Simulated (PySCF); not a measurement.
HIn, singlet, geometry from GFN2-xTB (such geometries of metal compounds can be far from the true shape) (core potentials on In). Base run: HF/def2-SVP (PySCF).

The PySCF input:
```python
from pyscf import gto, scf

mol = gto.Mole()
mol.atom = '''
    In   -0.00000000   -0.00000000   -0.03940380
    H     0.00000000    0.00000000    1.93078643
'''
mol.basis = 'def2-svp'
mol.ecp = {'In': 'def2-svp'}
mol.verbose = 4
mol.build()

mf = scf.RHF(mol)
mf.kernel()
```

Variants of this job, named by their change:

| change | ΔE vs base (eV) | <S^2> | SCF cycles | dipole (D) |
|---|---|---|---|---|
| base | 0.00 | 0.000 | 8 | 0.97 |
| charge = 1; multiplicity = 4; reference = restricted open-shell | 11.62 | 3.750 | 9 | - |
| reference = unrestricted | 0.00 | 0.000 | 10 | 0.97 |
| charge = 0; multiplicity = 3; reference = restricted open-shell | (withheld) | (withheld) | 12 | (withheld) |
| charge = 1; multiplicity = 2 | 6.95 | 0.820 | 9 | - |
| charge = 1; multiplicity = 4 | (withheld) | (withheld) | 9 | - |
| charge = 0; multiplicity = 5 | 5.16 | 6.005 | 9 | 1.46 |
| charge = -1; multiplicity = 2 | 0.33 | 0.761 | 12 | - |
| charge = 2; multiplicity = 1 | 22.96 | 0.000 | 8 | - |
| charge = 0; multiplicity = 3 | 1.47 | 2.050 | 11 | 0.81 |
| charge = 0; multiplicity = 5; reference = restricted open-shell | (withheld) | (withheld) | 9 | (withheld) |

Task: Complete the blanks.

Result: 
- charge = 0; multiplicity = 3; reference = restricted open-shell, ΔE vs base (eV): 1.68
- charge = 0; multiplicity = 3; reference = restricted open-shell, <S^2>: 2.000
- charge = 0; multiplicity = 3; reference = restricted open-shell, dipole (D): 1.24
- charge = 1; multiplicity = 4, ΔE vs base (eV): 11.58
- charge = 1; multiplicity = 4, <S^2>: 3.753
- charge = 0; multiplicity = 5; reference = restricted open-shell, ΔE vs base (eV): 5.23
- charge = 0; multiplicity = 5; reference = restricted open-shell, <S^2>: 6.000
- charge = 0; multiplicity = 5; reference = restricted open-shell, dipole (D): 1.44

Open shells are given as the SCF converged; they aren't shown to be the lowest states, and a large step between rows can be another state.

All states are at the same geometry, so the differences are vertical. Another spin state of an ion may lie lower. Anions depend strongly on diffuse functions, and one that lies above the neutral species isn't bound at this level. A row whose <S^2> is well above S(S+1) is a mixture of spin states.
